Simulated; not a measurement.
Stretching the Sn1–H2 bond in FHSn (SMILES [F][SnH]) (multiplicity 1 held, fragments rigid). Energies count from the point at 1.793 Å.
Geometry at that point (charge 0, multiplicity 1):
```xyz
3

Sn    -0.0910    -0.1737     0.2189
H     -1.0351    -1.0891    -1.0004
F      0.6204     1.0860    -1.1050
```

| level | energy at R = 5.739 Å (eV) | cost |
|---|---|---|
| R-HF/def2-SVP | 6.018 | - |
| U-HF/def2-SVP | 1.964 | - |
| R-MP2/def2-SVP | 3.650 | - |
| U-MP2/def2-SVP | 2.526 | - |
| R-SCS-MP2/def2-SVP | 3.222 | - |
| U-SCS-MP2/def2-SVP | 2.629 | - |
| R-CCSD/def2-SVP | 2.988 | - |
| U-CCSD/def2-SVP | 2.672 | - |
| R-CCSD(T)/def2-SVP | 2.230 | - |
| U-CCSD(T)/def2-SVP | 2.679 | - |
| R-CCSDT/def2-SVP | 2.705 | - |
| R-CCSDT(Q)/def2-SVP | 2.674 | - |
| CASSCF(2,2)/def2-SVP | 2.485 | - |
| SC-NEVPT2 on CASSCF(2,2)/def2-SVP | 2.555 | ×1 |
| FIC-NEVPT4(SD) on CASSCF(2,2)/def2-SVP | 2.637 | ×1 |
| FIC-MRCISD on CASSCF(2,2)/def2-SVP | 2.670 | - |
| FIC-MRCISD+Q on CASSCF(2,2)/def2-SVP | 2.684 | ×1 |

The rows run from 1.964 (U-HF/def2-SVP) to 6.018 eV (R-HF/def2-SVP). In def2-SVP the value moves R-HF 6.018, R-MP2 3.650, R-CCSD 2.988, R-CCSD(T) 2.230, a shift of -3.788 from R-HF to R-CCSD(T). At this bond length R-CCSD ends too high and R-CCSD(T) falls too low, a failure of these methods on a closed-shell reference and not the bond's true energy: U-CCSD(T), R-CCSDT(Q) and FIC-MRCISD+Q give 2.679, 2.674 and 2.684 eV.

Restricted levels (R-, RO-) in cc, def2 and unpolarised 6-31G sets keep to the state of the molecule at rest. U- levels take the lowest unrestricted solution at each point, which mixes spins at long bonds. Active spaces are followed from a long bond inwards. Levels need not reach the same state.

Frozen-core correlation. Filled d and f shells under p-block atoms count as core.

Doubts at one or more of the structures used: a restricted determinant that unrestricted orbitals would lower (R-HF/def2-SVP, R-MP2/def2-SVP, R-SCS-MP2/def2-SVP, R-CCSD/def2-SVP, R-CCSD(T)/def2-SVP, R-CCSDT/def2-SVP, R-CCSDT(Q)/def2-SVP); a spin-contaminated determinant (U-HF/def2-SVP, U-MP2/def2-SVP, U-SCS-MP2/def2-SVP, U-CCSD/def2-SVP, U-CCSD(T)/def2-SVP); other coupled-cluster roots lie near (R-CCSD/def2-SVP, R-CCSD(T)/def2-SVP, R-CCSDT/def2-SVP, R-CCSDT(Q)/def2-SVP); T1 above 0.05 (R-CCSD/def2-SVP, R-CCSD(T)/def2-SVP, R-CCSDT/def2-SVP, R-CCSDT(Q)/def2-SVP).

Run with Gaussian orbitals.  In def2 rows elements past Kr take small-core potentials, without spin–orbit coupling.

Costs are rough ratios of core time to FIC-NEVPT4(SD) on CASSCF(2,2)/def2-SVP (about 1.5 s over the structures, on one shared machine); a dash marks a level with no comparable run of its own.
